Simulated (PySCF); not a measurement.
## Nuclear quadrupole coupling in `COC(C)(C)CS`

Species: C5H12OS.
Geometry (GFN2-xTB, Å), atoms numbered from 1 in this order:
```
atom  x, y, z in Å
C1    -1.2712    1.4496    0.9042
O2     0.0319    0.9877    0.6537
C3     0.1769   -0.2586   -0.0295
C4    -0.3089   -1.4321    0.8327
C5    -0.5325   -0.2720   -1.3864
C6     1.6935   -0.3988   -0.2164
S7     2.4048    0.9479   -1.2138
H8    -1.8132    1.6728   -0.0200
H9    -1.1476    2.3709    1.4721
H10   -1.8516    0.7406    1.5023
H11   -1.3918   -1.4189    0.9273
H12    0.1321   -1.3721    1.8250
H13   -0.0181   -2.3725    0.3730
H14   -0.2354   -1.1583   -1.9405
H15   -0.2554    0.6073   -1.9633
H16   -1.6123   -0.2912   -1.2624
H17    2.1874   -0.3861    0.7551
H18    1.9379   -1.3214   -0.7388
H19    1.8637    1.9144   -0.4816
```

Field gradients from the PBE0/pcSseg-1 density (PySCF, non-relativistic), principal values in atomic units, ordered |Vxx| ≤ |Vyy| ≤ |Vzz|:

| atom | Vxx | Vyy | Vzz |
| --- | --- | --- | --- |
| O2 | -0.0263 | -2.0040 | 2.0304 |
| S7 | 0.4819 | 2.3221 | -2.8040 |

Problem. Find the asymmetry η = (Vxx − Vyy)/Vzz and the couplings χ = eQV/h (234.96 MHz × Q in barn × V in au), with Q(17O) = −0.0256 b, Q(33S) = −0.0678 b.

Solution. 
```json
{"atom": "O2", "environment": "ether oxygen", "nucleus": "17O", "η": "0.97", "χzz (MHz)": "-12.21", "χxx (MHz)": "0.16", "χyy (MHz)": "12.05"}
{"atom": "S7", "environment": "thiol sulfur", "nucleus": "33S", "η": "0.66", "χzz (MHz)": "44.67", "χxx (MHz)": "-7.68", "χyy (MHz)": "-36.99"}
```

At O2 η is above 0.9: Vyy and Vzz are nearly equal in size and opposite in sign, so a small change could swap them and flip the sign of χzz. 

Problem. What is Vzz at O2 in SI units (1 au = 9.71736 × 10²¹ V/m²)?

Solution. 2.0304 au = 19.730 × 10²¹ V/m².

Problem. And the gradient at the other heavy atoms, for which no coupling is worked out here?

Solution. 
| atom | environment | Vzz (au) | η |
| --- | --- | --- | --- |
| C1 | methoxy carbon | 0.376 | 0.08 |
| C3 | sp3 carbon bound to oxygen | 0.341 | 0.09 |
| C4 | methyl carbon | 0.049 | 0.42 |
| C5 | methyl carbon | 0.061 | 0.86 |
| C6 | sp3 carbon bound to sulfur | 0.256 | 0.30 |

Were the hydrogens deuterons (Q(2H) = 0.00286 b), χzz would run from 167 kHz (H19) to 213 kHz (H14, H13, H16 and H11).

Isolated species at its GFN2-xTB geometry (one conformer only). GFN2-xTB bond lengths can be off by several hundredths of an ångström, more for odd bonds, and the gradients follow them. The basis is small and wasn't made for field gradients, so the couplings can be 20 % off.

Run time: the PBE0/pcSseg-1 NMR shielding run behind this (19 atoms in its input) took 44 s on one thread of Intel Xeon 6975P-C, with a peak memory of 0.85 GiB. The host was shared with other jobs.
